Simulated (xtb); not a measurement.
xtb input:

```bash
xtb mol.xyz --gfn 2 --ohess tight --chrg 1 --uhf 0
```
mol.xyz:
```
13

Li    -0.01469164     0.04111371     0.00109954
O      1.51241654    -0.41358879    -1.07902385
H      1.99517102     0.17866753    -1.61760743
H      1.98390991    -1.18632004    -1.06567955
O      0.43804376     0.38195172     1.78965563
H      0.96850831     1.15199781     2.05640046
H      0.25647698    -0.16000442     2.60383854
O     -0.84479835     1.53605512    -0.66587495
H     -0.67919313     1.96259213    -1.48164245
H     -1.66384956     1.89351419    -0.33233115
O     -1.15349908    -1.46699721     0.00897342
H     -1.97675170    -1.63942339     0.37347171
H     -1.04500251    -2.25684819    -0.55818606
```

Question: Predict the final energy.

Answer: -20.31964 Eh (GFN2-xTB).

It need not be the lowest isomer of its formula.
